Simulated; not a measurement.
Values are calculated unless marked as measured or tabulated.
Effect of the nuclear size on the actinium ion Ac2+, [Rn] 7s1. Level of theory: Dirac Kohn-Sham, LDA (Slater exchange, Perdew-Wang correlation), spin-unpolarised, spherical densities, finite nucleus; Fermi nuclear charge, rms radius 5.6697 fm (a radial shooting solver on a logarithmic mesh with Libxc functionals). The rms radius is varied about that value; shifts are against it.

rms radius (fm)  total energy shift (eV)  density at nucleus (e/bohr^3)  1s1/2 shift (meV)  2s1/2 shift (meV)  5p1/2 shift (meV)  6s1/2 shift (meV)  6p1/2 shift (meV)  7s1/2 shift (meV)  7p1/2 (empty) shift (meV)
5.0971                             -50.6                      5.102e+06             -19800              -3230             -0.201              -8.47              0.633              -1.33                      0.274
5.2785                             -34.9                      5.009e+06             -13600              -2220             -0.140              -5.83              0.436             -0.919                      0.189
5.6697                                 0                      4.825e+06              0.000              0.000              0.000              0.000              0.000              0.000                      0.000
6.0722                              37.1                      4.655e+06              14500               2360              0.156               6.20             -0.462              0.978                     -0.201
7.0758                               135                      4.295e+06              52700               8580              0.600               22.5              -1.67               3.55                     -0.728

Slopes of the eigenvalues against <r^2> in GHz/fm^2, as finite differences over the two radii next to the reference (eigenvalue slopes, not the field-shift constants of lines): 1s1/2 755000, 2s1/2 123000, 5p1/2 7.95, 6s1/2 323, 6p1/2 -24.1, 7s1/2 50.9, 7p1/2 (empty) -10.5.

Time and hardware: 5 timed runs behind this needed 0.25 s of wall time each, on one thread (processor not recorded).
